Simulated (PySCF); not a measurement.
Isomers of C5H13O2P, one GFN2-xTB conformer each. Single-point energies are computed at PBE0/pcSseg-1 (PySCF, gas phase, no added dispersion term), electronic only.

```tsv
SMILES	GFN2-xTB relative energy (kJ/mol)
COCCP(C)(C)=O	143.9
CC(C)C[P@](C)(=O)O	13.4
CC[C@@H](C)[P@@](C)(=O)O	15.2
CC[P@H](=O)CCCO	139.3
COCCPCOC	346.3
CC[P@](C)(=O)COC	157.3
CCCC[P@](C)(=O)O	20.1
CC(C)(C)[P@@](C)(=O)O	0.0
CCC[P@@](C)(=O)CO	139.5
```

Conformers: `[CH3:1][O:2][CH2:3][CH2:4][P:5]([CH3:6])([CH3:7])=[O:8]` with C1–O2–C3–C4 -164°, O2–C3–C4–P5 55°, C3–C4–P5–C6 163°; `[CH3:1][CH:2]([CH3:3])[CH2:4][P@:5]([CH3:6])(=[O:7])[OH:8]` with C1–C2–C4–P5 -172°, C2–C4–P5–C6 59°, C4–P5–O8–H 127°; `[CH3:1][CH2:2][C@@H:3]([CH3:4])[P@@:5]([CH3:6])(=[O:7])[OH:8]` with C1–C2–C3–C4 174°, C2–C3–P5–C6 -61°, C3–P5–O8–H -125°; `[CH3:1][CH2:2][P@H:3](=[O:4])[CH2:5][CH2:6][CH2:7][OH:8]` with C1–C2–P3–O4 57°, C2–P3–C5–C6 -153°, P3–C5–C6–C7 -46°, C5–C6–C7–O8 -53°, C6–C7–O8–H 81°; `[CH3:1][O:2][CH2:3][CH2:4][PH:5][CH2:6][O:7][CH3:8]` with C1–O2–C3–C4 -171°, O2–C3–C4–P5 32°, C3–C4–P5–C6 -97°, C4–P5–C6–O7 177°, P5–C6–O7–C8 61°; `[CH3:1][CH2:2][P@:3]([CH3:4])(=[O:5])[CH2:6][O:7][CH3:8]` with C1–C2–P3–C4 179°, C2–P3–C6–O7 -52°, P3–C6–O7–C8 180°; `[CH3:1][CH2:2][CH2:3][CH2:4][P@:5]([CH3:6])(=[O:7])[OH:8]` with C1–C2–C3–C4 -178°, C2–C3–C4–P5 -178°, C3–C4–P5–C6 -179°, C4–P5–O8–H 124°; `[CH3:1][C:2]([CH3:3])([CH3:4])[P@@:5]([CH3:6])(=[O:7])[OH:8]` with C2–P5–O8–H -121°; `[CH3:1][CH2:2][CH2:3][P@@:4]([CH3:5])(=[O:6])[CH2:7][OH:8]` with C1–C2–C3–P4 -172°, C2–C3–P4–C5 -76°, C3–P4–C7–O8 -75°, P4–C7–O8–H -44°.

What does PBE0/pcSseg-1 give for the same structures?

| SMILES | PBE0/pcSseg-1 E (Eh) | PBE0/pcSseg-1 (kJ/mol) | GFN2-xTB (kJ/mol) | point group |
| --- | --- | --- | --- | --- |
| CC(C)(C)[P@@](C)(=O)O | -689.64188 | 0.0 | 0.0 | C1 |
| CCCC[P@](C)(=O)O | -689.64156 | 0.8 | 20.1 | C1 |
| CC(C)C[P@](C)(=O)O | -689.64141 | 1.2 | 13.4 | C1 |
| CC[C@@H](C)[P@@](C)(=O)O | -689.63874 | 8.2 | 15.2 | C1 |
| CCC[P@@](C)(=O)CO | -689.59992 | 110.2 | 139.5 | C1 |
| CC[P@H](=O)CCCO | -689.59159 | 132.0 | 139.3 | C1 |
| COCCP(C)(C)=O | -689.59157 | 132.1 | 143.9 | C1 |
| CC[P@](C)(=O)COC | -689.58696 | 144.2 | 157.3 | C1 |
| COCCPCOC | -689.51619 | 330.0 | 346.3 | C1 |

Both levels put the same isomer lowest; measured from each level's own lowest isomer, the values differ by up to 29.3 kJ/mol (CCC[P@@](C)(=O)CO: 139.5 against 110.2). As drawn, the lowest has an O–H bond and a P=O bond, which the highest lacks. Neighbours about 10 kJ/mol apart or less (CC(C)(C)[P@@](C)(=O)O and CCCC[P@](C)(=O)O; CCCC[P@](C)(=O)O and CC(C)C[P@](C)(=O)O; CC(C)C[P@](C)(=O)O and CC[C@@H](C)[P@@](C)(=O)O; CC[P@H](=O)CCCO and COCCP(C)(C)=O) can change places with a better method, another conformer or zero-point energy.

Which frontier levels, dipoles and rotational constants go with these structures?

| SMILES | HOMO (eV, PBE0/pcSseg-1) | LUMO (eV) | dipole (D) | A, B, C (MHz) |
| --- | --- | --- | --- | --- |
| CC(C)(C)[P@@](C)(=O)O | -7.57 | 1.01 | 2.57 | 2185, 1459, 1414 |
| CCCC[P@](C)(=O)O | -7.73 | 1.08 | 2.55 | 3571, 757.0, 735.6 |
| CC(C)C[P@](C)(=O)O | -7.70 | 1.00 | 2.58 | 2778, 1036, 974.6 |
| CC[C@@H](C)[P@@](C)(=O)O | -7.58 | 1.05 | 2.59 | 2096, 1455, 1159 |
| CCC[P@@](C)(=O)CO | -7.36 | 0.94 | 3.67 | 2360, 1037, 889.7 |
| CC[P@H](=O)CCCO | -7.41 | 0.91 | 4.96 | 3194, 989.2, 899.6 |
| COCCP(C)(C)=O | -7.27 | 1.17 | 3.09 | 2914, 1117, 1045 |
| CC[P@](C)(=O)COC | -7.43 | 1.03 | 3.91 | 2082, 1222, 991.0 |
| COCCPCOC | -6.38 | 0.97 | 2.29 | 2964, 893.8, 764.9 |

Timing: 9 timed runs behind this (PBE0/pcSseg-1 NMR shielding; inputs of 21 atoms) needed 19 s to 1.9 min of wall time each (median 1.7 min), on one thread of AMD EPYC 9R45 or Arm Neoverse N1 (where recorded). Some hosts were shared with other jobs, which can slow a run.
